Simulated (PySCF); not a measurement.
Property card for `NCC[SiH2]C#C[SiH2]P`

Compound: C4H12NPSi2.
Atom-mapped SMILES: `[NH2:1][CH2:2][CH2:3][SiH2:4][C:5]#[C:6][SiH2:7][PH2:8]` (hydrogens: H9, H10 on N1; H11, H12 on C2; H13, H14 on C3; H15, H16 on Si4; H17, H18 on Si7; H19, H20 on P8)

Some functional groups and rings: alkyne, amine, Si–H bond and C–Si bond.

From GFN2-xTB geometry:

```yaml
Point_group_of_the_GFN2-xTB_geometry: C1
Rotational_constants_A_B_C_of_the_GFN2-xTB_geometry: 3.952, 0.278, 0.265 GHz
```

From PBE0/pcSseg-1 ground state and GIAO shieldings, non-relativistic (PySCF):

```yaml
Dipole_moment: 0.80 D
HOMO_energy: -6.79 eV
LUMO_energy: -0.68 eV
HOMO–LUMO_gap: 6.11 eV
Lowest_Hirshfeld_atomic_charge: -0.24 e on N1
Highest_Hirshfeld_atomic_charge: +0.36 e on Si4
13C_chemical_shifts_computed_TMS_as_zero_by_class: 120.0 (C5), 117.0 (C6), 44.0 (C2), 27.5 (C3) ppm
1H_chemical_shifts_computed_TMS_as_zero_by_class: 4.55 (H17/H18), 4.30 (H15/H16), 2.66 (H11/H12), 1.40 (H19/H20), 1.01 (H13/H14), 0.65 (H9/H10) ppm
Isotropic_shieldings_of_nuclei_other_than_C_and_H_by_class: 213 (N1), 420 (Si4), 425 (Si7), 599 (P8) ppm
Mayer_bond_orders_between_heavy_atoms: N1–C2 1.03, C2–C3 1.02, C3–Si4 0.91, Si4–C5 0.95, C5–C6 2.50, C6–Si7 0.93, Si7–P8 0.99
```

Monoisotopic mass from the formula: 161.0246 u.

 With B = h/(8π²I), that is 505.379 GHz u Å² over I, the principal moments of inertia are 127.9, 1820.7 and 1909.5 u Å² (most abundant isotopes); the inertial defect Ic − Ia − Ib is -39.1 u Å² (zero for a rigid planar frame, negative otherwise). The rotational constants make it an asymmetric top with κ = (2B − A − C)/(A − C) = -0.99, nearer the prolate limit (−1). In atomic units the dipole is 0.32 e·bohr (1 au = 2.5417 D).

Geometry: GFN2-xTB, one conformer, isolated molecule.

The values belong to the conformer `[NH2:1][CH2:2][CH2:3][SiH2:4][C:5]#[C:6][SiH2:7][PH2:8]`: N1–C2–C3–Si4 179°, C2–C3–Si4–C5 -178°, H–N1–C2–C3 -59°, H–N1–C2–C3 59°, H–P8–Si7–C6 -44°, H–P8–Si7–C6 49°.

Run time: the PBE0/pcSseg-1 NMR shielding run behind this (20 atoms in its input) needed 52 s on one thread of Arm Neoverse V1, with a peak memory of 0.93 GiB. The host was shared with other jobs, which can slow a run.
